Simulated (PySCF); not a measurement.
## Telling isomers of C₇H₈FOP apart by NMR

All values are calculated (PySCF 2.14.0 with density-fitted response routines): PBE0-D3(BJ)/def2-SVP geometry, shielding tensors at PBE0/pcSseg-1 (GIAO). Relativity neglected, equivalent nuclei averaged, single conformer, gas phase.

Referencing at the same level of theory: 1H (31.27 ppm) and 13C (184.41 ppm) against TMS. Splittings of carbon signals by F and P are missing where no couplings were computed. Where no couplings were computed, multiplicities follow the n + 1 count of equivalent neighbours, and m marks all less simple cases (inequivalent or close neighbours, rings, F or P nearby). Shifts are as computed. Against solution values, carbons near 30 ppm lie about +2 ppm off and those near 130 ppm about +5 ppm (rms about the fit 1.9 ppm; single classes can miss by 10 ppm). Of 1328 compounds with measured shifts, 309 miss one by over three times the rms of a fit or turn the order of signals round; such compounds aren't used in these exercises. Signals without a measured value on file couldn't be tested in this way; 1H shifts scatter by 0.2 ppm about their fit, and single ones miss by 0.5 ppm.

(1) Tabulate the signals of `C=Cc1c(OC)c[pH]c1F`, `C[P@@H](=O)c1ccc(F)cc1` and their relative energies.

(2) What is the quickest way to tell C=Cc1c(OC)c[pH]c1F from C[P@@H](=O)c1ccc(F)cc1?

## Answers

(1) 
```json
{"SMILES": "C=Cc1c(OC)c[pH]c1F", "carbon types": "3×C 2×CH 1×CH2 1×CH3", "δC": "184.5, 166.5, 132.4, 127.5, 127.3, 76.8, 55.1", "δH": "6.60 (m, 1H), 6.28 (m, 1H), 5.82 (m, 1H), 5.40 (m, 1H), 4.17 (m, 1H), 3.71 (s, 3H)", "E rel. (kcal/mol)": "59.5"}
{"SMILES": "C[P@@H](=O)c1ccc(F)cc1", "carbon types": "2×C 4×CH 1×CH3", "δC": "172.6, 138.3, 133.4, 120.9, 19.5", "δH": "7.82 (m, 1H), 7.82 (m, 2H), 7.25 (m, 2H), 1.42 (m, 3H)", "E rel. (kcal/mol)": "0.0"}
```

Energies are electronic energies at PBE0/pcSseg-1 on these geometries, without zero-point or thermal terms, each for the one conformer computed, which needn't be the lowest.

(2) Count the carbon signals: 7 against 5. The first has a terminal =CH2 carbon at 127.5 ppm, the second a methyl carbon bonded to P (CH3) at 19.5 ppm. Their most deshielded carbons lie at 184.5 and 172.6 ppm. In the proton spectra the most deshielded non-exchanging signals are 6.60 (m, 1H) and 7.82 (m, 1H).

Cost: of two timed runs behind this (PBE0/pcSseg-1 NMR shielding; inputs of 18 atoms), the shorter took 47 s of wall time and the longer 50 s, on one thread of Arm Neoverse V1 or Arm Neoverse V2. The hosts were shared with other jobs, which can slow a run.
